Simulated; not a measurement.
Reactions of H3NSSn, SMILES `[NH2][Sn][SH]`.

Program: an electronic-structure code. Geometries: PBE0-D4/def2-TZVP. ΔE: electronic, gas phase. CBS: MP2 limit from def2 TZ/QZ plus the TZ coupled-cluster correction, frozen cores. This one scheme is used for every species. Functionals use def2-TZVPP. Elements past krypton have def2 core potentials. For Br, Sn outer-core shells are correlated without core-valence functions, which leaves a few kJ/mol of doubt a bond. Scalar relativity is left out up to krypton. One conformer a species, not always the lowest.

| reaction | CCSD/CBS(def2) (eV) | PBE0-D4 (eV) | PBE-D4 (eV) | MP2/CBS(def2) (eV) | CCSD(T)/CBS(def2) (eV) |
| --- | --- | --- | --- | --- | --- |
| `[NH2][Sn][SH]` + `NC[SiH2]S` → `[SH][Sn][SH]` + `NC[SiH2]N` | -0.52 | -0.54 | -0.51 | -0.52 | -0.51 |
| `[NH2][Sn][SH]` + `[F][Sn]([F])([F])[Br]` → `[NH2][Sn][Br]` + `[F][Sn]([F])([F])[SH]` | -0.27 | -0.27 | -0.27 | -0.27 | -0.26 |
| `[NH2][Sn][SH]` + CH₃SH → `C[S][Sn][NH2]` + H₂S | 0.10 | 0.09 | 0.07 | 0.07 | 0.07 |
| `[NH2][Sn][SH]` + `CC(C)[O][Al]([F])[Cl]` → `CC(C)[O][Sn][SH]` + `[NH2][Al]([F])[Cl]` | 0.14 | 0.13 | 0.08 | 0.09 | 0.10 |
| `[NH2][Sn][SH]` + `CC[SiH2]O` → `[NH2][Sn][OH]` + `CC[SiH2]S` | 0.72 | 0.71 | 0.64 | 0.70 | 0.70 |
| `[NH2][Sn][SH]` + `CO[SiH](C)N` → `[CH3][Sn][SH]` + `CO[SiH](N)N` | -0.02 | 0.02 | 0.07 | 0.02 | 0.00 |
| `[NH2][Sn][SH]` + `CN([SiH3])[SiH3]` → `[NH2][Sn][N]([SiH3])[SiH3]` + CH₃SH | 0.17 | 0.25 | 0.24 | 0.11 | 0.14 |

Largest T1 diagnostic: 0.017, for `[NH2][Sn][OH]`.

Wall-clock times of runs on species here (3 to 14 atoms): PBE-D4/def2-TZVPP single point (21 runs), 0.2 to 14 s each on 2 to 4 threads, plus one NVIDIA H100 GPU for 4 of the runs; PBE0-D4/def2-TZVP vibrational analysis (14 runs), 2.9 s to 2.8 min each on 2 to 4 threads. They ran on various AMD EPYC, Arm Neoverse and Intel Xeon processors (where recorded). Some hosts and some GPUs were shared with other jobs. The program was a development build.
